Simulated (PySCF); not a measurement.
Predicted microwave data (PBE0/pcSseg-1 in PySCF (dipole) on a GFN2-xTB geometry, gas phase) for one isomer of C7H4FNO:

| Quantity | Value |
| --- | --- |
| Rotational constants | A = 2204, B = 1266, C = 967.5 MHz |
| Dipole components | \|μa\| = 3.21 D, \|μb\| = 2.25 D, \|μc\| = 1.50 D |
| Inertial defect | -106.12 u·Å² |
| κ | -0.52 |

Question: Which structure is it? (One computed conformer of each.)
A. `Fc1cncc2occc12`
B. `Fc1cccc2cnoc12`
C. `N#CC1=C[C@@H]2C=C(F)[C@H]1O2`

Answer: C. It is N#CC1=C[C@@H]2C=C(F)[C@H]1O2, an asymmetric top, point group C1. The candidates at the same level (rigid rotor, commonest isotopes):

```tsv
SMILES	A (MHz)	B (MHz)	C (MHz)	μa (D)	μb (D)	μc (D)	Δ (u·Å²)	point group	rotor
N#CC1=C[C@@H]2C=C(F)[C@H]1O2	2204	1266	967.5	3.21	2.25	1.50	-106.12	C1	asymmetric top
Fc1cncc2occc12	2300	1480	900.5	2.41	1.50	0.00	0.00	Cs	asymmetric top
Fc1cccc2cnoc12	2234	1518	903.8	1.32	3.75	0.00	0.00	Cs	asymmetric top
```

`Fc1cncc2occc12` has B 17 % too high; `Fc1cccc2cnoc12` has B 20 % too high. No structure here is proved a minimum.

Run times: 3 timed runs behind this (PBE0/pcSseg-1 NMR shielding; inputs of 14 atoms) took 29 to 46 s of wall time each, on one thread of various Arm Neoverse and Intel Xeon processors. The hosts were shared with other jobs.
